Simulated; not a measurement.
A nudged elastic band was laid between two geometries of CH6B2S (10 atoms, charge 0, multiplicity 1).

Computed with RKS PBE-D4/def2-SVP.

```yaml
movable_images: 5
climbing_image: yes
spring: 5.0 eV/Å²
optimiser: quadratic models (default)
start_path: IDPP
force_threshold: 0.05 eV/Å
iteration_limit: 60
end_points: relaxed
```

First end point:

```xyz
10
Properties=species:S:1:pos:R:3
B -0.726 1.073 -0.202
C -0.352 -0.024 0.843
B 1.016 -0.440 0.173
S 1.147 -1.441 -1.308
H -1.514 0.829 -1.100
H -0.188 2.166 -0.185
H -0.133 0.386 1.848
H -1.076 -0.863 0.871
H 2.088 -0.020 0.560
H -0.178 -1.717 -1.497
```

Last end point:

```xyz
10
Properties=species:S:1:pos:R:3
B -0.724 1.079 -0.201
C -0.354 -0.024 0.839
B 1.015 -0.441 0.170
S 1.147 -1.450 -1.304
H -0.183 2.170 -0.177
H -1.513 0.842 -1.098
H -0.135 0.381 1.847
H -1.079 -0.861 0.863
H 2.086 -0.019 0.555
H -0.178 -1.728 -1.491
```

What changes between the two ends?

No bond is made or broken. The dihedral H6–B1–C2–B3 goes from -77 to 100°. The two ends are copies of one structure, up to a mirror image or an exchange of like atoms.

Give the energies along the band, and the barrier.

It converged. The highest image is number 3 of 0 to 6, 16.4 kJ/mol above the ends, which have the same energy within 2 meV. A vibrational analysis at the climbing image gives one clearly imaginary mode, 249i cm⁻¹: a first-order saddle point.

| image | path coordinate (Å) | energy (kJ/mol) | dihedral H6–B1–C2–B3 (°) |
| --- | --- | --- | --- |
| 0 | 0.00 | 0.0 | -77 |
| 1 | 0.99 | 0.9 | -67 |
| 2 | 1.97 | 7.9 | -29 |
| 3 | 2.96 | 16.4 | 6 |
| 4 | 3.87 | 11.2 | 37 |
| 5 | 4.78 | 4.3 | 72 |
| 6 | 5.69 | 0.0 | 100 |

What is the geometry of the highest image?


```xyz
10
Properties=species:S:1:pos:R:3
B -0.962 1.165 -0.170
C -0.381 -0.105 0.554
B 1.133 -0.369 0.276
S 1.790 -1.437 -1.003
H -2.114 1.497 0.056
H -0.324 1.826 -0.971
H -0.619 0.023 1.636
H -1.064 -0.927 0.223
H 2.009 0.204 0.899
H 0.615 -1.929 -1.498
```

What are the harmonic wavenumbers there?

249i, 87, 197, 276, 478, 515, 661, 758, 785, 828, 928, 930, 982, 1062, 1103, 1192, 1204, 1312, 2492, 2549, 2580, 2582, 2929, 2982 cm⁻¹.

Run time: 5.6 min on 1 thread of Intel(R) Xeon(R) Processor @ 2.50GHz (Skylake/Cascade Lake) (shared host), peak memory 0.13 GiB.
